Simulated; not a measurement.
Species: Db II. Configuration: [Rn] 5f14 6d2 7s2 (the NIST ground configuration).

Method: scalar-relativistic Kohn-Sham, r2SCAN, spin-unpolarised, spherical densities, finite nucleus; meta-GGA in the generalised Kohn-Sham scheme; Fermi nuclear charge, rms radius 5.96 fm (estimated from 0.836 A^(1/3) + 0.57 fm); computed with a radial shooting solver on a logarithmic mesh with Libxc functionals.

Energy parts (hartree):
total: -39452.8630
kinetic: 49661.6837
electron-nucleus: -102830.2750
Hartree: 14318.6657
exchange-correlation: -602.9374

Orbitals (lengths in bohr, moments of r in powers of bohr):
orbital  occ.  eigenvalue (hartree)      <r^2>
1s          2             -5946.192  0.0001756
2s          2             -1175.338   0.002574
2p          6             -921.1114   0.002515
3s          2             -309.8365    0.01659
3p          6             -241.0921    0.01900
3d         10             -193.3116    0.01608
4s          2             -85.54444    0.07460
4p          6             -63.17868    0.09102
4d         10             -44.88029    0.09830
4f         14             -27.01519    0.09110
5s          2             -20.78926     0.2990
5p          6             -13.55837     0.3911
5d         10              -7.11866     0.5171
5f         14              -1.21030     0.9588
6s          2              -3.46696      1.384
6p          6              -1.71666      2.230
6d          2              -0.38987      6.073
7s          2              -0.49713      9.494
7p          0              -0.23245      18.03

The highest occupied level is 6d at -10.609 eV. For comparison, the ionisation energy in NIST's Atomic Spectra Database is 14 eV (theoretical). In exact Kohn-Sham theory the highest level is minus the ionisation energy, but local and semilocal functionals leave it too shallow, through self-interaction and a potential that decays too fast; potentials with the right tail come closer. Summed over all electrons, <r^2> = 72.10 bohr^2, which gives a Langevin (diamagnetic) susceptibility term of -57.1 x 10^-6 cm^3/mol. The density falls to 0.001 e/bohr^3 at r = 4.52 bohr.

Beside tabulated values, note that spin-unpolarised runs miss the spin-polarisation part of the exchange energy of open shells, and scalar-relativistic runs lack spin-orbit coupling.

The run behind this took 0.2 s of wall time on one thread (processor not recorded).
